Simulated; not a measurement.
Species: Pa15+. Configuration: [Xe] 4f14 5d8. All-electron calculation, scalar-relativistic Kohn-Sham, BLYP, spin-polarised, spherical densities, finite nucleus; open shells are filled with parallel spins first (spin-orbit coupling, left out, can overturn this in heavy ions); Fermi nuclear charge, rms radius 5.6995 fm. Program: a radial shooting solver on a logarithmic mesh with Libxc functionals.

Normalised radial functions P(r) = r R(r), r in bohr:

```
   r/bohr * 5s up (the largest magnitude, 1.48, reaches the edge; | marks zero)
 0.001417                             |  *
 0.002114                             |   *
 0.003179                             |    *
 0.004743                             |    *
 0.007132                             |    *
  0.01073                             |  *
    0.016                             *
  0.02406                        *    |
   0.0359                     *       |
  0.05398                         *   |
  0.08053                             |     *
   0.1211                             |          *
   0.1807                         *   |
   0.2717             *               |
   0.4053                             |    *
   0.6095                             |                          *
   0.9093                             |                *
    1.367                             |  *
     2.04                             *
```

5s up: eigenvalue -545.82 eV, 4 radial nodes at r = 0.0157, 0.0646, 0.167, 0.380 bohr, <r> = 0.672 bohr, 90 % of the charge inside 0.945 bohr.

Time and hardware: the calculation behind this needed 0.26 s of wall time on one thread (processor not recorded).
